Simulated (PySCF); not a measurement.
Trends in electronic spectra. Method: PySCF 2.14.0, density-fitted response routines, TDDFT CAM-B3LYP/def2-SVPD, vertical, gas phase, core orbitals frozen in the response. Geometries: PBE0-D3(BJ)/def2-SVP; one conformer of each isolated species. Triplets are in the Tamm–Dancoff approximation. 'Strongest' means the level of largest summed f among the lowest 10 singlets; it needn't be the same kind of state in each. Atoms past krypton carry core potentials; spin–orbit coupling is left out.

Task: Rank by computed lowest singlet excitation energy, lowest first.
A. `[SiH3]CC1=CC=CC=CB1` (C7H11BSi)
B. `[O+]#[C-]->[Ru]([Br])([Br])(<-[C-]#[O+])(<-[C-]#[O+])<-[C-]#[O+]` (C4Br2O4Ru)
C. `CCCCCOC=O` (C6H12O2)
D. `F/C=C\C(F)F` (C3H3F3)
E. `C[C@@H]1[SiH2][C@H]1F` (C3H7FSi)
F. `CCCS` (C3H8S)
G. `C1(CC1)[SiH2]F` (C3H7FSi)
H. `F/C=C(/F)CF` (C3H3F3)

Result: B (3.37 eV), A (4.30 eV), F (5.48 eV), C (5.91 eV), E (6.25 eV), H (7.02 eV), D (7.52 eV), G (7.76 eV).

```json
{"SMILES": "[O+]#[C-]->[Ru]([Br])([Br])(<-[C-]#[O+])(<-[C-]#[O+])<-[C-]#[O+]", "S1 (eV)": "3.37", "LUMO (eV)": "-1.65", "f (S1)": "0.000", "f (strongest)": "0.01", "α (au)": "138.3", "first f ≥ 0.01 (nm)": "–", "S1 mainly": "H-1/H→L+1 (≥88%)"}
{"SMILES": "[SiH3]CC1=CC=CC=CB1", "S1 (eV)": "4.30", "LUMO (eV)": "-0.95", "f (S1)": "0.129", "f (strongest)": "0.45", "α (au)": "132.1", "first f ≥ 0.01 (nm)": "288", "S1 mainly": "H→L (56%)"}
{"SMILES": "CCCS", "S1 (eV)": "5.48", "LUMO (eV)": "0.98", "f (S1)": "0.007", "f (strongest)": "0.14", "α (au)": "60.8", "first f ≥ 0.01 (nm)": "200", "S1 mainly": "H→L (75%)"}
{"SMILES": "CCCCCOC=O", "S1 (eV)": "5.91", "LUMO (eV)": "1.14", "f (S1)": "0.002", "f (strongest)": "0.10", "α (au)": "81.4", "first f ≥ 0.01 (nm)": "155", "S1 mainly": "H→L (84%)"}
{"SMILES": "C[C@@H]1[SiH2][C@H]1F", "S1 (eV)": "6.25", "LUMO (eV)": "0.94", "f (S1)": "0.090", "f (strongest)": "0.11", "α (au)": "65.4", "first f ≥ 0.01 (nm)": "198", "S1 mainly": "H→L (59%)"}
{"SMILES": "F/C=C(/F)CF", "S1 (eV)": "7.02", "LUMO (eV)": "0.56", "f (S1)": "0.316", "f (strongest)": "0.32", "α (au)": "40.4", "first f ≥ 0.01 (nm)": "177", "S1 mainly": "H→L (90%)"}
{"SMILES": "F/C=C\\C(F)F", "S1 (eV)": "7.52", "LUMO (eV)": "0.49", "f (S1)": "0.380", "f (strongest)": "0.38", "α (au)": "40.3", "first f ≥ 0.01 (nm)": "165", "S1 mainly": "H→L (96%)"}
{"SMILES": "F[SiH2]C1CC1", "S1 (eV)": "7.76", "LUMO (eV)": "1.10", "f (S1)": "0.007", "f (strongest)": "0.04", "α (au)": "59.3", "first f ≥ 0.01 (nm)": "153", "S1 mainly": "H→L (89%)"}
```

H and L stand for HOMO and LUMO; a dash means that no computed state gives the value. A slash joins orbitals within 0.01 eV of each other, whose weights are summed (≥ marks a lower bound).

Time and hardware: 8 timed runs behind this (TDDFT CAM-B3LYP/def2-SVPD; inputs of 9 to 20 atoms) took 36 s to 9.9 min of wall time each (median 87 s), on one thread of various Arm Neoverse and Intel Xeon processors (where recorded). Some hosts were shared, so the times are rough.
